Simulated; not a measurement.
Results of a calculation; reference values are marked as such.
Q: Ra VIII, configuration [Hg] 6p1. Code: a radial shooting solver on a logarithmic mesh with Libxc functionals. Model: scalar-relativistic Kohn-Sham, PBE, spin-polarised, spherical densities, finite nucleus; open shells are filled with parallel spins first (spin-orbit coupling, left out, can overturn this in heavy ions); Fermi nuclear charge, rms radius 5.7211 fm. Some entries of the table are withheld. Estimate them.

orbital  occ.  eigenvalue (hartree)  <r> (bohr)
1s up       1             -3829.382     0.01457
1s down     1             -3829.381     0.01457
2s up       1             -706.2957     0.06121
2s down     1             -706.2950     0.06121
2p up       3             -595.9254     0.05640
2p down     3             -595.9242     0.05640
3s up       1             -177.4615      0.1579
3s down     1             -177.4606      0.1579
3p up       3             -146.4358      0.1611
3p down     3             -146.4347      0.1611
3d up       5             -117.5794      0.1463
3d down     5             -117.5783      0.1463
4s up       1             -45.78619      0.3439
4s down     1             -45.78456      0.3439
4p up       3             -35.62722      0.3686
4p down     3             -35.62549      0.3686
4d up       5             -24.75097      0.3841
4d down     5             -24.74906      0.3841
4f up       7             -12.99668      0.3873
4f down     7             -12.99462      0.3873
5s up       1             -11.84531      0.7305
5s down     1             -11.84063      0.7305
5p up       3              -8.80082      0.8225
5p down     3              -8.79565      0.8220
5d up       5              -5.44804      0.9800
5d down     5              -5.43814      0.9775
6s up       1              -3.97715       1.552
6s down     1              -3.93715       1.549
6p up       1              -3.14747       1.796
6p down     0              -3.10343       1.797
5f up       0              -2.49582       1.468
5f down     0              -2.46608       1.457
7s up       0                   (1)       2.847
7s down     0                   (2)       2.846

A: 
(1) 7s up eigenvalue (hartree): -1.97524
(2) 7s down eigenvalue (hartree): -1.94165

Run time: the run behind this took 0.45 s on one thread (processor not recorded).
